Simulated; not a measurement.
Coupled-cluster run, C2H8O2Si (`CO[SiH2]OC`).

```yaml
crystal:
  periodic: [false, false, false]
  atoms:
    - {symbol: C, position_ang: [-1.051781, 1.152981, 1.457595]}
    - {symbol: O, position_ang: [0.084041, 1.242267, 0.627497]}
    - {symbol: Si, position_ang: [1.113340, -0.003339, 0.369182]}
    - {symbol: O, position_ang: [0.440140, -1.247905, -0.452740]}
    - {symbol: C, position_ang: [0.024062, -1.157718, -1.796562]}
    - {symbol: H, position_ang: [-0.819905, 0.659306, 2.408737]}
    - {symbol: H, position_ang: [-1.403614, 2.164088, 1.669439]}
    - {symbol: H, position_ang: [-1.857645, 0.597700, 0.966887]}
    - {symbol: H, position_ang: [2.223694, 0.592169, -0.412064]}
    - {symbol: H, position_ang: [1.537548, -0.599781, 1.658431]}
    - {symbol: H, position_ang: [-0.133602, -2.168515, -2.176645]}
    - {symbol: H, position_ang: [0.778509, -0.665237, -2.421419]}
    - {symbol: H, position_ang: [-0.914486, -0.600817, -1.883539]}
basis:
  gaussian: {orbitals: def2-TZVPP}
correlation: {method: ccsd_t}
output: {orbitals: {seedname: orbitals}}
```

```sh
$ dft run in.yaml --threads 4 --pin off --events-out ev --progress --plain --max-ram 10444MiB
```

Output of the program, abridged:

```
Functional definition: HF
1636 factors; integrals over basis functions are off by at most 1.1e-3 eV
mean field evaluation 1: about -14124.8005 eV, gradient 4.3e1 eV
mean field evaluation 2: about -14125.1299 eV, gradient 4.4e1 eV
mean field evaluation 4: about -14129.0781 eV, gradient 4.5e0 eV
mean field evaluation 8: about -14129.1412 eV, gradient 2.0e-1 eV
mean field -14129.14136344 eV, -519.2363680304 hartree, gradient 6.3e-6 eV, S^2 0.000000; 0 other end points of the search recorded, 0 dependent functions left out
9 core orbitals not correlated: weight in the atoms' cores, before any rotation towards them, 1.000 or more for the frozen orbitals, at most 0.000 for the correlated occupied ones
reference -14129.14136344 eV, -519.2363680304 hartree; 16, 16 occupied and 253, 253 virtual orbitals, 1636 factors
second order -25.74149915 eV of doubles, -0.00000000 eV of singles
cycle   1  -26.18453598 eV  change   -4.4e-1 eV  update   1.1e-1
cycle   2  -26.82010829 eV  change   -6.4e-1 eV  update   3.0e-2
cycle   3  -26.95945180 eV  change   -1.4e-1 eV  update   1.5e-2
cycle   4  -26.94619815 eV  change    1.3e-2 eV  update   3.2e-3
cycle   5  -26.94615600 eV  change    4.2e-5 eV  update   1.6e-3
cycle   6  -26.94693389 eV  change   -7.8e-4 eV  update   4.6e-4
cycle   7  -26.94667479 eV  change    2.6e-4 eV  update   1.9e-4
cycle   8  -26.94661202 eV  change    6.3e-5 eV  update   4.9e-5
cycle   9  -26.94662897 eV  change   -1.7e-5 eV  update   1.7e-5
perturbative correction -0.95773569 eV, -0.0351961374 hartree
Total energy: -14157.04572810 eV, -520.2618345175 hartree
```

Run time 2.5 min (4 threads of an Intel Xeon Platinum 8259CL on a shared host); peak host memory 8 GiB.

The correlation energy is -27.904 eV, 3.4 % of it from (T); the T1 diagnostic reads 0.0113.
